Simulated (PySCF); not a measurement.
Species: CH5AlAsF3.
Bonds: F1–C2, C2–F3, C2–F4, C2–Al5, Al5–As6. Hydrogens: H7, H8 on Al5; H9, H10, H11 on As6.

Method: PBE0-D3(BJ)/def2-SVP geometry optimisation, gas phase in PySCF 2.14.0; density fitting, grid level 1; the optimiser is geomeTRIC in internal coordinates, started from a GFN2-xTB structure with every atom displaced at random (about 0.01 Å).

Step 3: E = -76670.5424 eV
```
atom  x, y, z in Å  |  force x, y, z in eV/Å
F1     -1.0358   -1.7405   -0.3803    1.074  -0.672   0.249
C2     -1.6360   -0.5776   -0.1342    0.239   0.347   0.403
F3     -2.8260   -0.7530   -0.6681   -1.232   0.536   0.136
F4     -1.7497   -0.4679    1.2555   -0.554  -0.788  -0.321
Al5    -0.5927    1.1046   -0.2649    0.941   0.868  -0.656
As6     1.7007   -0.1707    0.2360   -0.741   0.351  -0.071
H7      0.1142    1.6439   -1.6257   -0.224  -0.217   0.077
H8     -0.8560    2.2530    0.8144   -0.017  -0.239   0.045
H9      1.9313   -1.2329    1.2808    0.194   0.040  -0.024
H10     2.8302    0.7996    0.4850    0.166  -0.272  -0.016
H11     2.1575   -0.8847   -1.0140    0.153   0.044   0.179
```

Step 4: E = -76670.6701 eV
```
atom  x, y, z in Å  |  force x, y, z in eV/Å
F1     -0.9652   -1.7057   -0.4127   -0.399  -0.575   0.015
C2     -1.6563   -0.5950   -0.1022    0.719   1.450   0.361
F3     -2.8694   -0.6536   -0.6409   -0.223  -0.589   0.132
F4     -1.7863   -0.5704    1.2689   -0.462  -0.838  -0.172
Al5    -0.6078    1.0891   -0.2850    0.865   0.905  -0.539
As6     1.7015   -0.1472    0.2091   -0.494   0.322   0.117
H7      0.0950    1.6363   -1.6409   -0.283  -0.229   0.008
H8     -0.8645    2.2319    0.8013   -0.006  -0.213   0.071
H9      1.8980   -1.1626    1.3060    0.135  -0.076  -0.069
H10     2.8855    0.7489    0.4758    0.072  -0.097  -0.029
H11     2.2073   -0.8980   -0.9950    0.076  -0.059   0.104
```

Step 5: E = -76670.8064 eV
```
atom  x, y, z in Å  |  force x, y, z in eV/Å
F1     -1.0063   -1.7226   -0.4645   -0.152   0.082  -0.066
C2     -1.6570   -0.5867   -0.0959    0.078   0.208   0.183
F3     -2.9019   -0.6620   -0.5890    0.174  -0.073  -0.120
F4     -1.7862   -0.6641    1.2541   -0.116  -0.351   0.245
Al5    -0.5969    1.1224   -0.3120    0.466   0.546  -0.370
As6     1.6991   -0.0842    0.2174    0.014   0.013   0.166
H7      0.0491    1.6518   -1.6878   -0.243  -0.195  -0.043
H8     -0.8408    2.2386    0.7999   -0.015  -0.174   0.072
H9      1.8651   -1.0989    1.3224   -0.035  -0.098  -0.072
H10     2.9864    0.6571    0.4874   -0.092   0.175   0.002
H11     2.2273   -0.8777   -0.9476   -0.078  -0.134   0.003
```

Question: Estimate the geometry and energy of step 6. (The exact step hangs on the optimiser's Hessian estimate; all steps are aligned on step 5, rigid shifts and turns removed.)

Answer: E = -76670.8890 eV, largest force 0.987 eV/Å
```
atom  x, y, z in Å  |  force x, y, z in eV/Å
F1     -1.0488   -1.6720   -0.5977    0.215   0.261   0.011
C2     -1.6258   -0.5606   -0.0380   -0.272  -0.441  -0.840
F3     -2.8833   -0.5523   -0.5384    0.096   0.198   0.144
F4     -1.7369   -0.8567    1.2605   -0.055   0.028   0.553
Al5    -0.5595    1.1448   -0.3446    0.162   0.052   0.096
As6     1.6774   -0.1057    0.1896    0.039   0.026   0.273
H7     -0.0382    1.6360   -1.7659   -0.173  -0.127  -0.135
H8     -0.7358    2.2109    0.8189    0.042  -0.006   0.084
H9      1.8245   -1.0351    1.3730   -0.074   0.015  -0.063
H10     2.8787    0.7592    0.4880    0.030  -0.015  -0.075
H11     2.2856   -0.9948   -0.8611   -0.010   0.009  -0.050
```

The energy changes by -0.0826 eV. The first-order estimate −F·Δx gives -0.1901 eV and the mean of the old and new forces, exact on a quadratic surface, -0.0847 eV. The step makes an angle of 66° with the force vector and moves no atom by more than 0.199 Å.

The cost below is that of the whole optimisation. On one thread of an Arm Neoverse N1, shared host with 64 logical CPUs at a one-minute load of 58, this took 3.1 min of wall time and 0.55 GiB of memory at its peak.
